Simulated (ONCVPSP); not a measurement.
## Pseudopotential generation for americium (Am): ONCV, Wu-Cohen, scalar-relativistic.

Input for ONCVPSP 4.0.1:

```
# ATOM AND REFERENCE CONFIGURATION
# atsym  z   nc   nv     iexc    psfile
  Am 95.00   16    2  -118130      upf
#
#   n    l    f
    1    0    2.00
    2    0    2.00
    2    1    6.00
    3    0    2.00
    3    1    6.00
    3    2   10.00
    4    0    2.00
    4    1    6.00
    4    2   10.00
    4    3   14.00
    5    0    2.00
    5    1    6.00
    5    2   10.00
    5    3    6.00
    6    0    2.00
    6    1    6.00
    6    2    1.00
    7    0    2.00
#
# PSEUDOPOTENTIAL AND OPTIMIZATION
# lmax
    2
#
#   l,   rc,      ep,       ncon, nbas, qcut
    0    3.30    0.00    4    8    1.70
    1    4.20    0.03    4    7    2.10
    2    4.00    0.00    4    8    4.70
#
# LOCAL POTENTIAL
# lloc, lpopt,  rc(5),   dvloc0
    4    4    3.20    3.00
#
# VANDERBILT-KLEINMAN-BYLANDER PROJECTORs
# l, nproj, debl
    0    2    2.90
    1    2    1.10
    2    1    2.40
#
# MODEL CORE CHARGE
# icmod, fcfact, rcfact
    3    5.00    1.80
#
# LOG DERIVATIVE ANALYSIS
# epsh1, epsh2, depsh
   -2.00    5.00    0.02
#
# OUTPUT GRID
# rlmax, drl
    6.00    0.01
#
# TEST CONFIGURATIONS
# ncnf
    4
# nvcnf
#   n    l    f
    2
    6    2    1.00
    7    0    1.00
#
    2
    6    2    1.00
    7    0    0.00
#
    2
    6    2    1.00
    7    0    1.50
#
    3
    6    2    1.00
    7    0    0.00
    7    1    1.00
#
```

Command:

```bash
oncvpsp.x < Am.dat > Am.out
```

The program printed (shortened: citation, most of the input echo, consistency checks and plot data are left out):

```
ONCVPSP  (Optimized Norm-Conservinng Vanderbilt PSeudopotential)
scalar-relativistic version 4.0.1

#   n    l    f        energy (Ha)
    1    0    2.00    -4.6177793E+03
    2    0    2.00    -8.7421338E+02
    2    1    6.00    -7.1710651E+02
    3    0    2.00    -2.2309577E+02
    3    1    6.00    -1.7985986E+02
    3    2   10.00    -1.4437915E+02
    4    0    2.00    -5.8005434E+01
    4    1    6.00    -4.3912728E+01
    4    2   10.00    -3.0431391E+01
    4    3   14.00    -1.6375026E+01
    5    0    2.00    -1.3155663E+01
    5    1    6.00    -8.7251460E+00
    5    2   10.00    -4.2483705E+00
    5    3    6.00    -2.1938729E-01
    6    0    2.00    -1.9861123E+00
    6    1    6.00    -9.3084319E-01
    6    2    1.00    -7.8040908E-02
    7    0    2.00    -1.6487421E-01

Reference configufation results
  iterations    32
  all-electron total energy (Ha)   -3.03885435D+04

Begin loop to  construct optimized pseudo wave functions
and semi-local pseudopoentials for all angular momenta

   Wellstate for l =  0  n = 10
     eigenvalue =   2.7351
     asymptotic potential =   3.2351
     half-point radius =  5.4031

Calculating optimized projector #   1

 for l=   0

    Fraction of norm inside rc  0.374887
    Optimizing pswf for qcut=   1.70 a_B^-1,  ecut=   1.44 Ha
    Residual kinetic energy error=  3.91D-03 Ha

    Energy error per electron        Cutoff
         Ha          eV             Ha
         0.01000     0.27211        1.07
         0.00100     0.02721        3.72
         0.00010     0.00272       13.64
         0.00001     0.00027       16.52

Calculating optimized projector #   2

 for l=   0

    Fraction of norm inside rc  0.204457
    Optimizing pswf for qcut=   1.70 a_B^-1,  ecut=   1.44 Ha
    Residual kinetic energy error=  6.65D-01 Ha

    Energy error per electron        Cutoff
         Ha          eV             Ha
         0.01000     0.27211       11.91
         0.00100     0.02721       20.43
         0.00010     0.00272       23.36
         0.00001     0.00027       30.39

WARNING wellstate: moderately localized bound state found for n= 7 l=  1
WARNING scattering state with energy  0.05000000
WARNING will be used for the first projector

   Wellstate for l =  1  n =  8
     eigenvalue =   0.0500
     asymptotic potential =   0.5500
     half-point radius = 26.4374

   Wellstate for l =  1  n =  9
     eigenvalue =   1.1500
     asymptotic potential =   1.6500
     half-point radius =  6.8077

Calculating optimized projector #   1

 for l=   1

    Fraction of norm inside rc  0.098776
    Optimizing pswf for qcut=   2.10 a_B^-1,  ecut=   2.21 Ha
    Residual kinetic energy error=  1.04D-05 Ha

    Energy error per electron        Cutoff
         Ha          eV             Ha
         0.01000     0.27211        0.29
         0.00100     0.02721        1.15
         0.00010     0.00272        1.70
         0.00001     0.00027        2.54

Calculating optimized projector #   2

 for l=   1

    Fraction of norm inside rc  0.263896
    Optimizing pswf for qcut=   2.10 a_B^-1,  ecut=   2.21 Ha
    Residual kinetic energy error=  3.33D-02 Ha

    Energy error per electron        Cutoff
         Ha          eV             Ha
         0.01000     0.27211        2.78
         0.00100     0.02721        4.44
         0.00010     0.00272        8.82
         0.00001     0.00027       10.46

Calculating optimized projector #   1

 for l=   2

    Fraction of norm inside rc  0.766496
    Optimizing pswf for qcut=   4.70 a_B^-1,  ecut=  11.05 Ha
    Residual kinetic energy error=  1.19D-09 Ha

    Energy error per electron        Cutoff
         Ha          eV             Ha
         0.01000     0.27211        3.86
         0.00100     0.02721        5.45
         0.00010     0.00272        6.79
         0.00001     0.00027        8.02

Construct Vanderbilt / Kleinmman-Bylander projectors

B matrix Hermiticity error, ll=   0
   1   2    1.0763E-04

  Orthonormal projector coefficients  3.4496E+00 -6.0225E-01

B matrix Hermiticity error, ll=   1
   1   2    2.0085E-05

  Orthonormal projector coefficients -7.5067E+00  3.6922E-01

Model core correction analysis
  based on d2Exc/dn_idn_j

d2excae - all-electron derivatives

   -1.635322D-02   -1.715272D-02
   -1.714563D-02   -2.387501D-02

d2excps - pseudofunction derivatives with no core correction

   -3.734868D-02   -2.511441D-02
   -2.512078D-02   -2.649093D-02

rms 2nd derivative error    1.198587E-02

rmatch, rhocmatch    2.8339    0.1157

Teter function model core charge with specified parameters

d2excps - pseudofunction derivatives with core correction

   -1.632998D-02   -1.220100D-02
   -1.220092D-02   -1.382004D-02

rms 2nd derivative error    6.125208E-03

Pseudoatom total energy   -1.474310

Diagnostic tests using Vanderbilt-Kleinman-Bylander pseudopotentials
  1 or more projectors used as specified by nproj input data

   l    rcore       rmatch      e in        delta e   norm test  slope test

   0   3.3108489   3.4113735  -0.1648742  -0.0000002   1.0000102   1.0000261
   0   3.3108489   3.4113735   2.7351258   0.0000222   1.0001503   1.0001503

   1   4.2058966   4.3335968   0.0500000   0.0000004   1.0001127   1.0001127
   1   4.2058966   4.3335968   1.1500000   0.0000073   1.0001174   1.0001174

   2   4.0093572   4.1310900  -0.0780409  -0.0000001   0.9999997   1.0000019

 Testing for bound ghosts
   n   l    E NL Schr. Eq   E Basis Diag.   E Cutoff

   1   0       -0.164874       -0.164145     23.78

       1                       -3.227754     12.52  WARNING - GHOST(-)
   2   1       -0.039176       -0.036689     12.52

   3   2       -0.078041       -0.077899     16.08

 Testing for highly-localized positive-energy ghosts
       l    <radius>/rc     E Basis Diag.   E Cutoff

Test configuration 0

   n   l     f        eae           eps        diff
   1   0  2.0000-4617.77932594
   2   0  2.0000 -874.21337820
   2   1  6.0000 -717.10650982
   3   0  2.0000 -223.09577251
   3   1  6.0000 -179.85985715
   3   2 10.0000 -144.37915355
   4   0  2.0000  -58.00543426
   4   1  6.0000  -43.91272788
   4   2 10.0000  -30.43139061
   4   3 14.0000  -16.37502590
   5   0  2.0000  -13.15566257
   5   1  6.0000   -8.72514598
   5   2 10.0000   -4.24837050
   5   3  6.0000   -0.21938729
   6   0  2.0000   -1.98611233
   6   1  6.0000   -0.93084319
   6   2  1.0000   -0.07804091   -0.07804098   -7.22D-08
   7   0  2.0000   -0.16487421   -0.16487444   -2.30D-07

    Total energies and differences
      AE_ref= -3.03885435D+04  AE_tst= -3.03885435D+04  dif=  0.00D+00
      PS_ref= -1.47430969D+00  PS_tst= -1.47430969D+00  dif=  7.55D-15
      PSP excitation error= -7.55D-15

Test configuration 1

   n   l     f        eae           eps        diff
   1   0  2.0000-4618.01443929
   2   0  2.0000 -874.44747936
   2   1  6.0000 -717.34062256
   3   0  2.0000 -223.32951778
   3   1  6.0000 -180.09360305
   3   2 10.0000 -144.61287351
   4   0  2.0000  -58.23927435
   4   1  6.0000  -44.14657060
   4   2 10.0000  -30.66521503
   4   3 14.0000  -16.60881316
   5   0  2.0000  -13.38944953
   5   1  6.0000   -8.95897649
   5   2 10.0000   -4.48224402
   5   3  6.0000   -0.45312458
   6   0  2.0000   -2.22075756
   6   1  6.0000   -1.16531528
   6   2  1.0000   -0.29029274   -0.30199691   -1.17D-02
   7   0  1.0000   -0.35828165   -0.37402922   -1.57D-02

    Total energies and differences
      AE_ref= -3.03885435D+04  AE_tst= -3.03882837D+04  dif=  2.60D-01
      PS_ref= -1.47430969D+00  PS_tst= -1.20744910D+00  dif=  2.67D-01
      PSP excitation error= -7.14D-03

Test configuration 2

   n   l     f        eae           eps        diff
   1   0  2.0000-4618.28653792
   2   0  2.0000 -874.71810572
   2   1  6.0000 -717.61126560
   3   0  2.0000 -223.59941821
   3   1  6.0000 -180.36350064
   3   2 10.0000 -144.88275887
   4   0  2.0000  -58.50929044
   4   1  6.0000  -44.41658881
   4   2 10.0000  -30.93520615
   4   3 14.0000  -16.87873073
   5   0  2.0000  -13.65932286
   5   1  6.0000   -9.22892140
   5   2 10.0000   -4.75229738
   5   3  6.0000   -0.72240484
   6   0  2.0000   -2.49184026
   6   1  6.0000   -1.43450887
   6   2  1.0000   -0.53075983   -0.55881726   -2.81D-02

    Total energies and differences
      AE_ref= -3.03885435D+04  AE_tst= -3.03878217D+04  dif=  7.22D-01
      PS_ref= -1.47430969D+00  PS_tst= -7.17576510D-01  dif=  7.57D-01
      PSP excitation error= -3.50D-02

Test configuration 3

   n   l     f        eae           eps        diff
   1   0  2.0000-4617.89161423
   2   0  2.0000 -874.32521667
   2   1  6.0000 -717.21835312
   3   0  2.0000 -223.20747915
   3   1  6.0000 -179.97156449
   3   2 10.0000 -144.49084628
   4   0  2.0000  -58.11718628
   4   1  6.0000  -44.02448126
   4   2 10.0000  -30.54313592
   4   3 14.0000  -16.48675711
   5   0  2.0000  -13.26739941
   5   1  6.0000   -8.83690094
   5   2 10.0000   -4.36013871
   5   3  6.0000   -0.33114397
   6   0  2.0000   -2.09822116
   6   1  6.0000   -1.04300352
   6   2  1.0000   -0.18005868   -0.18513778   -5.08D-03
   7   0  1.5000   -0.25903523   -0.26557231   -6.54D-03

    Total energies and differences
      AE_ref= -3.03885435D+04  AE_tst= -3.03884378D+04  dif=  1.06D-01
      PS_ref= -1.47430969D+00  PS_tst= -1.36705683D+00  dif=  1.07D-01
      PSP excitation error= -1.60D-03

Test configuration 4

psatom: WARNING lschvkbb convergence error n,l,iter=   2   1   2
ea(ii),et,emin,emax -3.768154E-01 -4.144970E-01 -4.144970E-01 -4.144970E-01
run_config: WARNING for fully non-local PS atom, stg. 2
 WARNING no output for configuration 5
```

Note: ghosts flagged at negative energy: p at -87.8 eV; no localised positive-energy state flagged. A true bound ghost makes a file unfit for plane-wave use.

The run took about 6.2 s on one core of a shared server CPU.
